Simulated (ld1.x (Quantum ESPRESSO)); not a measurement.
## zirconium: PAW pseudisation with PBE, scalar-relativistic reference atom.

Input for ld1.x (Quantum ESPRESSO) 7.5:

```
&input
   title='Zr', zed=40., rel=1, dft='PBE', iswitch=3,
   config='[Kr] 4d2 5s2 5p0',
   nld=3, rlderiv=2.90, eminld=-6.0, emaxld=5.0, deld=0.02
 /
 &inputp
   pseudotype=3, lpaw=.true., tm=.true., lloc=-2, rcloc=2.00,
   nlcc=.true., new_core_ps=.true.,
   which_augfun='PSQ', rmatch_augfun_nc=.true.,
   file_pseudopw='Zr.UPF', file_wfcaegen='ae.wfc', file_wfcncgen='nc.wfc', file_beta='beta', file_chi='chi', file_wfcusgen='us.wfc'
 /
6
4S  1  0   2.00   0.00  1.55  1.65  0.0
5S  2  0   2.00   0.00  1.55  1.65  0.0
4P  2  1   6.00   0.00  2.00  2.65  0.0
5P  3  1   0.00   0.00  2.00  2.65  0.0
4D  3  2   2.00   0.00  1.40  1.55  0.0
4D  3  2   0.00   3.25  1.40  1.55  0.0
 &test
   configts(1)='4s2 4p6 4d2 5s2 5p0'
 /
```

Command:

```bash
ld1.x < Zr.in > Zr.out
```

Resulting log (shortened: banner, matrices, multipoles, cross overlaps and the repeated all-electron block are left out):

```
Program LD1 v.7.5
     --------------------------- All-electron run ----------------------------

     Zr
     scalar relativistic calculation

     atomic number is 40.00
     dft =PBE   lsd =0 sic =0 latt =0  beta=0.20 tr2=1.0E-14
     Exchange-correlation= PBE
                           (   1   4   3   4   0   0   0)
     mesh =1225 r(mesh) = 100.59681 a.u. xmin = -7.00 dx = 0.01250
     1 Ry =  13.60569312 eV, c = 137.03599908

     n l     nl                  e(Ry)          e(Ha)          e(eV)
     1 0     1S 1( 2.00)     -1310.1237      -655.0619    -17825.1411
     2 0     2S 1( 2.00)      -181.5303       -90.7651     -2469.8452
     2 1     2P 1( 6.00)      -161.8775       -80.9388     -2202.4559
     3 0     3S 1( 2.00)       -29.7501       -14.8750      -404.7707
     3 1     3P 1( 6.00)       -23.3474       -11.6737      -317.6579
     4 0     4S 1( 2.00)        -4.0060        -2.0030       -54.5045
     4 1     4P 1( 6.00)        -2.3859        -1.1929       -32.4614
     3 2     3D 1(10.00)       -12.8408        -6.4204      -174.7080
     4 2     4D 1( 2.00)        -0.2645        -0.1323        -3.5989
     5 0     5S 1( 2.00)        -0.3263        -0.1631        -4.4392
     5 1     5P 1( 0.00)        -0.1080        -0.0540        -1.4693

     final scf error:  3.8E-15 reached in  25 iterations

     Etot =   -7197.066779 Ry,   -3598.533389 Ha,  -97921.081979 eV

     Ekin =    7400.180090 Ry,    3700.090045 Ha,  100684.579354 eV
     Encl =  -17329.433663 Ry,   -8664.716831 Ha, -235778.956414 eV
     Eh   =    2959.970718 Ry,    1479.985359 Ha,   40272.453242 eV
     Exc  =    -227.783923 Ry,    -113.891962 Ha,   -3099.158161 eV

     normalization and overlap integrals

     s(1S/1S) =  1.000000  <r> =   0.0371  <r2> =    0.0019  r(max) =   0.0241
     s(2S/2S) =  1.000000  <r> =   0.1626  <r2> =    0.0312  r(max) =   0.1368
     s(2P/2P) =  1.000000  <r> =   0.1417  <r2> =    0.0245  r(max) =   0.1093
     s(3S/3S) =  1.000000  <r> =   0.4585  <r2> =    0.2410  r(max) =   0.4060
     s(3P/3P) =  1.000000  <r> =   0.4621  <r2> =    0.2489  r(max) =   0.4010
     s(4S/4S) =  1.000000  <r> =   1.2129  <r2> =    1.6687  r(max) =   1.0764
     s(4P/4P) =  1.000000  <r> =   1.3687  <r2> =    2.1516  r(max) =   1.1748
     s(3D/3D) =  1.000000  <r> =   0.4525  <r2> =    0.2477  r(max) =   0.3495
     s(4D/4D) =  1.000000  <r> =   2.2977  <r2> =    6.6283  r(max) =   1.5859
     s(5S/5S) =  1.000000  <r> =   3.7281  <r2> =   15.8828  r(max) =   3.1538
     s(5P/5P) =  1.000000  <r> =   5.1644  <r2> =   31.0604  r(max) =   4.1521

     ------------------------ End of All-electron run ------------------------

     --------------------- Generating PAW atomic setup --------------------

      Generating local potential from pseudized AE potential:
      Matching radius rcloc =   2.0000
      Enforcing V''(0)=0 (lloc=-2)

      Local pseudo, rcloc= 1.986 Estimated cut-off energy=     8.11 Ry

      Computing core charge for nlcc:

       r > 0.80 : true rho core
      Core charge pseudized with two Bessel functions
      Integrated core pseudo-charge :  14.71
      Wfc-us  4S rcutus= 1.667  Estimated cut-off energy=    18.86 Ry
      Wfc-us  5S rcutus= 1.667  Estimated cut-off energy=    35.30 Ry
      Wfc-us  4P rcutus= 2.681  Estimated cut-off energy=    12.25 Ry
      Wfc-us  5P rcutus= 2.681  Estimated cut-off energy=    23.08 Ry
      Wfc-us  4D rcutus= 1.547  Estimated cut-off energy=    46.17 Ry
      Wfc-us  4D rcutus= 1.547  Estimated cut-off energy=    56.84 Ry

     Required augmentation: PSQ   radius:    2.650000

     Q pseudized with Bessel functions
     Expected ecutrho=     213.7325 due to l1=  2   l2=  2

     Estimated PAW energy = -306.677748 Ryd

     ------------------- End of pseudopotential generation -------------------

     Computing logarithmic derivative in   2.90778
     Computing logarithmic derivative in   2.90778
     Computing the partial wave expansion
     R is outside the sphere for l=    0 j= 0.00
     R is outside the sphere for l=    0 j= 0.00
     R is outside the sphere for l=    1 j= 0.00
     R is outside the sphere for l=    1 j= 0.00
     R is outside the sphere for l=    2 j= 0.00
     R is outside the sphere for l=    2 j= 0.00

     ---------------------- Testing the pseudopotential ----------------------

     Zr
     scalar relativistic calculation

     atomic number is 40.00   valence charge is 12.00
     dft = SLA  PW   PBX  PBC   lsd =0 sic =0 latt =0  beta=0.20 tr2=1.0E-14
     mesh =1225 r(mesh) = 100.59681 xmin = -7.00 dx = 0.01250

     n l     nl             e AE (Ry)        e PS (Ry)    De AE-PS (Ry)
     1 0     4S   1( 2.00)       -4.00601       -4.00597       -0.00004
     2 1     4P   1( 6.00)       -2.38587       -2.38584       -0.00003
     3 2     4D   1( 2.00)       -0.26451       -0.26450       -0.00002
     2 0     5S   1( 2.00)       -0.32628       -0.32627       -0.00001
     3 1     5P   1( 0.00)       -0.10799       -0.10799        0.00000

     eps = 6.3E-16  iter =  6

     Etot =   -7197.066779 Ry,   -3598.533389 Ha,  -97921.081979 eV
     Etotps =  -306.677739 Ry,    -153.338870 Ha,   -4172.563207 eV

     Ekin =     136.689698 Ry,      68.344849 Ha,    1859.758078 eV
     Encl =    -289.451354 Ry,    -144.725677 Ha,   -3938.186292 eV
     Ehrt =      73.868019 Ry,      36.934010 Ha,    1005.025601 eV
     Ecxc =    -227.784102 Ry,    -113.892051 Ha,   -3099.160595 eV
     (Ecc =     -50.421083 Ry,     -25.210541 Ha,    -686.013777 eV)

     ---------------------- End of pseudopotential test ----------------------
```

Generation and configuration tests took about 1.1 s on one core of a shared server CPU.

Transferability test of the new file with ld1.x, input:

```
&input
   title='Zr', zed=40., rel=1, dft='PBE', iswitch=2,
   config='[Kr] 4d2 5s2 5p0'
 /
 &test
   file_pseudo='Zr.UPF', nconf=8,
   configts(1)='4s2 4p6 4d2 5s2 5p0',
   configts(2)='4s2 4p6 4d2 5s1 5p0',
   configts(3)='4s2 4p6 4d2 5s0 5p0',
   configts(4)='4s2 4p6 4d1 5s0 5p0',
   configts(5)='4s2 4p6 4d1 5s2 5p1',
   configts(6)='4s2 4p6 4d2 5s0 5p2',
   configts(7)='4s2 4p6 4d2 5s0 5p1',
   configts(8)='4s2 4p6 4d3 5s0 5p0'
 /
```

```bash
ld1.x < Zr.test.in > Zr.test.out
```

Pseudopotential blocks of its output, shortened (energy terms left out):

```
     ---------------------- Testing the pseudopotential ----------------------

     n l     nl             e AE (Ry)        e PS (Ry)    De AE-PS (Ry)
     1 0     4S   1( 2.00)       -4.00601       -4.00597       -0.00004
     2 1     4P   1( 6.00)       -2.38587       -2.38584       -0.00003
     3 2     4D   1( 2.00)       -0.26451       -0.26450       -0.00002
     2 0     5S   1( 2.00)       -0.32628       -0.32627       -0.00001
     3 1     5P   1( 0.00)       -0.10799       -0.10799        0.00000

     eps = 6.3E-16  iter =  6

     Etot =   -7197.066779 Ry,   -3598.533389 Ha,  -97921.081979 eV
     Etotps =  -306.677739 Ry,    -153.338870 Ha,   -4172.563207 eV

     ---------------------- End of pseudopotential test ----------------------

          ---------------------- Testing the pseudopotential ----------------------

     n l     nl             e AE (Ry)        e PS (Ry)    De AE-PS (Ry)
     1 0     4S   1( 2.00)       -4.49658       -4.49635       -0.00023
     2 1     4P   1( 6.00)       -2.87681       -2.87663       -0.00018
     3 2     4D   1( 2.00)       -0.73368       -0.73360       -0.00007
     2 0     5S   1( 1.00)       -0.73090       -0.73090        0.00000
     3 1     5P   1( 0.00)       -0.46021       -0.46026        0.00005

     eps = 1.6E-15  iter = 10

     Etot =   -7196.542213 Ry,   -3598.271106 Ha,  -97913.944892 eV
     Etotps =  -306.153100 Ry,    -153.076550 Ha,   -4165.425128 eV
     dEtot_ae =       0.524566 Ry
     dEtot_ps =       0.524639 Ry,   Delta E=      -0.000073 Ry

     ---------------------- End of pseudopotential test ----------------------

          ---------------------- Testing the pseudopotential ----------------------

     n l     nl             e AE (Ry)        e PS (Ry)    De AE-PS (Ry)
     1 0     4S   1( 2.00)       -5.07046       -5.07013       -0.00033
     2 1     4P   1( 6.00)       -3.44852       -3.44825       -0.00027
     3 2     4D   1( 2.00)       -1.27152       -1.27137       -0.00015
     2 0     5S   1( 0.00)       -1.17881       -1.17881        0.00000
     3 1     5P   1( 0.00)       -0.85757       -0.85797        0.00040

     eps = 5.5E-15  iter =  7

     Etot =   -7195.591120 Ry,   -3597.795560 Ha,  -97901.004620 eV
     Etotps =  -305.201882 Ry,    -152.600941 Ha,   -4152.483147 eV
     dEtot_ae =       1.475659 Ry
     dEtot_ps =       1.475857 Ry,   Delta E=      -0.000199 Ry

     ---------------------- End of pseudopotential test ----------------------
```

The test run then stopped with an error in new_paw_hamiltonian: “negative rho”.
